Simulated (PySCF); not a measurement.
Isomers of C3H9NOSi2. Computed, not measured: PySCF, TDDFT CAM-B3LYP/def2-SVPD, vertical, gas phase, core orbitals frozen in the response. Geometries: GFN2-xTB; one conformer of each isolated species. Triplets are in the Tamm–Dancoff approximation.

Question: Rank by computed lowest singlet excitation energy, highest first.
A. `O[Si@@]1(N[SiH3])C=CC1`
B. `C[SiH2]O[Si@H](C)C#N`
C. `C1[Si@@H](O)N([SiH3])C=C1`
D. `COC[SiH2][SiH2]C#N`
E. `C1[C@](NC=O)([SiH3])[SiH2]1`
F. `C=N[Si@@H]1O[SiH2]CC1`

Answer: B (7.07 eV), D (6.90 eV), A (5.87 eV), E (5.59 eV), C (5.36 eV), F (4.04 eV).

| SMILES | S1 (eV) | HOMO (eV) | T1 (eV) | LUMO (eV) | first f ≥ 0.01 (nm) | S1 mainly |
| --- | --- | --- | --- | --- | --- | --- |
| C[SiH2]O[Si@H](C)C#N | 7.07 | -10.09 | 6.00 | 0.47 | 154 | H→L (32%) |
| COC[SiH2][SiH2]C#N | 6.90 | -9.41 | 5.93 | 0.39 | 177 | H→L (53%) |
| O[Si@@]1(N[SiH3])C=CC1 | 5.87 | -8.51 | 4.33 | 0.74 | 186 | H→L+1 (40%) |
| O=CN[C@]1([SiH3])C[SiH2]1 | 5.59 | -7.79 | 4.39 | 0.63 | 222 | H→L (85%) |
| O[Si@@H]1CC=CN1[SiH3] | 5.36 | -7.20 | 3.96 | 0.89 | 219 | H→L (79%) |
| C=N[Si@H]1CC[SiH2]O1 | 4.04 | -8.52 | 3.44 | 0.21 | 182 | H→L (96%) |

H and L stand for HOMO and LUMO.

Run times: 6 timed runs behind this (TDDFT CAM-B3LYP/def2-SVPD; inputs of 16 atoms) took 62 s to 2.4 min of wall time each (median 94 s), on one thread of various AMD EPYC and Arm Neoverse processors. The hosts were shared with other jobs, which can slow a run.
